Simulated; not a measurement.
Input for the program:
Input:
```yaml
crystal:
  periodic: [false, false, false]
  atoms:
    - {symbol: S, position_ang: [0.00000000, 0.00000000, 0.00000000]}
basis:
  gaussian:
    orbitals: aug-cc-pVDZ
hamiltonian:
  xc: {name: SVWN5}
total_charge: -1
magnetization: {spin_polarized: true, initial_magnetization: 1}
```

**Question.** Predict the number of basis functions from the program with SVWN5/aug-cc-pVDZ.

**Answer.** 27

**Question.** What is the computed total energy (SVWN5/aug-cc-pVDZ)?

**Answer.** -396.8076 Eh

**Question.** Give the <S^2> at the level SVWN5/aug-cc-pVDZ.

**Answer.** 0.753

A gas-phase anion may not be bound at this level; its values then depend on the basis.
